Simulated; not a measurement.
A set of 12 reactions (redistribution), with CCSD(T)/CBS values in kJ/mol:

```json
{"reaction": "`N[SiH2]C(F)[TeH]` + `C[O][AlH][NH2]` → `FC([SiH3])[TeH]` + `C[O][Al]([NH2])[NH2]`", "ΔE": "-23.0"}
{"reaction": "`C[O][Sn]([F])([F])[O]C` + `[NH2][Cd][F]` → `C[O][Sn]([F])([F])[F]` + `C[O][Cd][NH2]`", "ΔE": "21.3"}
{"reaction": "`CS[SiH]` + `[CH3][MgH]` → `C[SiH]` + `C[S][MgH]`", "ΔE": "8.9"}
{"reaction": "`O=C[SiH2][SiH2][SiH3]` + `[BH2][GeH2][Cl]` → `B[SiH2][SiH2][SiH3]` + `O=[CH][GeH2][Cl]`", "ΔE": "11.8"}
{"reaction": "`[CH3][W]([F])(=[S])=[S]` + `OC(F)[SeH]` → `[F][W]([F])(=[S])=[S]` + `CC(O)[SeH]`", "ΔE": "-123.1"}
{"reaction": "`C=[CH][GaH][Cl]` + `N#C[Si](F)(F)Cl` → `N#[C][GaH][Cl]` + `C=C[Si](F)(F)Cl`", "ΔE": "-25.7"}
{"reaction": "`BN=C` + `CO[SiH2]C[SiH3]` → `C=NBC[SiH3]` + `CO[SiH3]`", "ΔE": "5.6"}
{"reaction": "`O[Si@@H](F)N[Si@@H](O)F` + `Cl[SiH](Cl)[GeH3]` → `O[SiH2]N[SiH](O)F` + `F[Si](Cl)(Cl)[GeH3]`", "ΔE": "25.8"}
{"reaction": "`CC[BH][AlH2]` + `BCC(C)C` → `BBCC` + `CC(C)[CH2][AlH2]`", "ΔE": "-11.5"}
{"reaction": "`[OH][Ge]([OH])([SiH3])[GeH3]` + `C[O][Al]([CH3])[F]` → `[CH3][Ge]([OH])([OH])[SiH3]` + `[CH3][Al]([F])[O][GeH3]`", "ΔE": "-113.9"}
{"reaction": "`[NH2][Al]([F])[Br]` + `O[Si]O[SiH3]` → `[NH2][Al]([F])[O][SiH3]` + `O[Si]Br`", "ΔE": "21.2"}
{"reaction": "`O[SiH2][AsH2]` + `O[SiH](F)N[SiH3]` → `O[SiH2]N[SiH](O)F` + `[SiH3][AsH2]`", "ΔE": "-26.1"}
```

Gas-phase electronic energies from the program, PBE0-D4/def2-TZVP geometries. CBS: MP2 limit from def2 TZ/QZ plus the TZ coupled-cluster correction, frozen cores. This one scheme is used for every species. DFT in def2-TZVPP. B3LYP here is the variant with VWN-RPA as its local correlation; programs differ in this. Elements past krypton have def2 core potentials. For As, Br, Cd, Ga, Ge, Mg, Se, Sn, Te, W outer-core shells are correlated without core-valence functions, which leaves a few kJ/mol of doubt a bond. Scalar relativity is left out up to krypton. One conformer a species, not always the lowest.

**Question.** Give the mean, mean absolute and largest difference (level minus CCSD(T)/CBS, kJ/mol) for: PBE-D4, r2SCAN-D4, B3LYP-D4, ωB97X-V, ωB97M-V, HF/def2-TZVPP, MP2/def2-TZVPP, SCS-MP2/def2-TZVPP, CCSD/def2-TZVPP, CCSD(T)/def2-TZVPP, HF/def2-QZVPP, SCS-MP2/def2-QZVPP, HF/CBS(def2), MP2/CBS(def2). (Estimate.)

**Answer.** The program gave:
| level | mean | mean absolute | largest |
| --- | --- | --- | --- |
| PBE-D4 | 1.1 | 6.4 | 24.3 |
| r2SCAN-D4 | -0.9 | 3.7 | -8.5 |
| B3LYP-D4 | -0.2 | 3.3 | 14.2 |
| ωB97X-V | -0.9 | 2.4 | -6.2 |
| ωB97M-V | -0.3 | 2.2 | -5.3 |
| HF/def2-TZVPP | -2.7 | 6.2 | -27.6 |
| MP2/def2-TZVPP | -2.0 | 2.7 | -11.4 |
| SCS-MP2/def2-TZVPP | -2.2 | 2.5 | -10.5 |
| CCSD/def2-TZVPP | -1.3 | 3.0 | -8.6 |
| CCSD(T)/def2-TZVPP | -1.1 | 2.1 | -5.1 |
| HF/def2-QZVPP | -3.1 | 6.1 | -28.0 |
| SCS-MP2/def2-QZVPP | -1.9 | 2.2 | -9.8 |
| HF/CBS(def2) | -3.1 | 6.1 | -28.1 |
| MP2/CBS(def2) | -0.9 | 2.5 | -8.2 |

The largest T1 diagnostic in the set is 0.022, for `[CH3][W]([F])(=[S])=[S]` (customary mark 0.02).

CCSD(T)/CBS is a level of theory with its own doubt, and the functionals carry their triple-zeta basis error, so these figures describe this set and don't rank the functionals.

Wall times of runs on species here (4 to 16 atoms): PBE-D4/def2-TZVPP single point (47 runs), 0.55 to 15 s each on 2 to 4 threads, plus one NVIDIA H100 GPU for 6 of the runs; B3LYP-D4/def2-TZVPP single point (47 runs), 0.7 to 17 s each on 2 to 4 threads, plus one NVIDIA H100 GPU for 6 of the runs; wB97X-V/def2-TZVPP single point (47 runs), 1.8 to 28 s each on 2 to 4 threads, plus one NVIDIA H100 GPU for 6 of the runs; MP2/def2-QZVPP single point (40 runs), 3.8 to 69 s each on 2 to 4 threads, plus one NVIDIA H100 GPU for 7 of the runs; PBE0-D4/def2-TZVP relaxation (47 runs), 2.3 s to 2.6 min each on 2 to 4 threads, plus one NVIDIA H100 GPU for 7 of the runs; PBE0-D4/def2-TZVP vibrational analysis (36 runs), 11 s to 8.3 min each on 2 to 4 threads, plus one NVIDIA H100 GPU for one of the runs. They ran on various AMD EPYC, Arm Neoverse and Intel Xeon processors (where recorded). Some hosts and some GPUs were shared, so the times are rough. The program was a development build.
